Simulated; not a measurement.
The gradient vanishes at this geometry of Al(OH)3.

```xyz
7

Al    -0.0003     0.0001     0.0004
O     -1.0507    -1.3377     0.1530
H     -1.8926    -1.3538    -0.3231
O     -0.4358     1.3186    -0.9937
H      0.1564     2.0780    -1.0841
O      1.4857     0.0198     0.8419
H      1.7374    -0.7249     1.4056
```
Charge 0, spin multiplicity 1.

Question: A frequency calculation with PBE/def2-TZVP, unrestricted as run follows. What does it show?

Answer: Minimum. Vibrational wavenumbers (cm⁻¹): 214, 214, 274, 298, 343, 343 (the lowest ones). No other multiplicity that converged ends lower. At this point <S²> = 0.00.
